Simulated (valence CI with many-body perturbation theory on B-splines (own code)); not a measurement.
# Which ion has this spectrum?

A relativistic CI+MBPT calculation for an atom or ion with 49 electrons gives these levels (cm⁻¹):

| J | Parity | E | g |
| --- | --- | --- | --- |
| 9/2 | odd | 0 | 0.81 |
| 3/2 | odd | 68310 | 0.80 |
| 5/2 | odd | 112576 | 0.80 |
| 11/2 | odd | 185751 | 0.98 |
| 9/2 | odd | 221213 | 0.99 |
| 13/2 | odd | 245558 | 1.00 |
| 5/2 | odd | 247356 | 0.99 |
| 3/2 | odd | 249895 | 1.26 |
| 7/2 | odd | 250805 | 0.99 |
| 15/2 | odd | 277579 | 1.02 |
| 7/2 | odd | 282039 | 1.06 |
| 1/2 | odd | 302200 | 0.23 |
| 5/2 | odd | 302355 | 1.08 |
| 3/2 | odd | 303269 | 1.04 |

The energies are calculated, and their last digits are not significant.

Problem. Which is it?
A. No53+
B. Lr54+
C. Rf55+
D. Md52+

Solution. D. Md52+, ground level (4f5/2^3) J=9/2.

The calculation behind this took 76 s (wall time) on one thread of Intel Xeon at 2.3 GHz. The host was shared with other jobs.
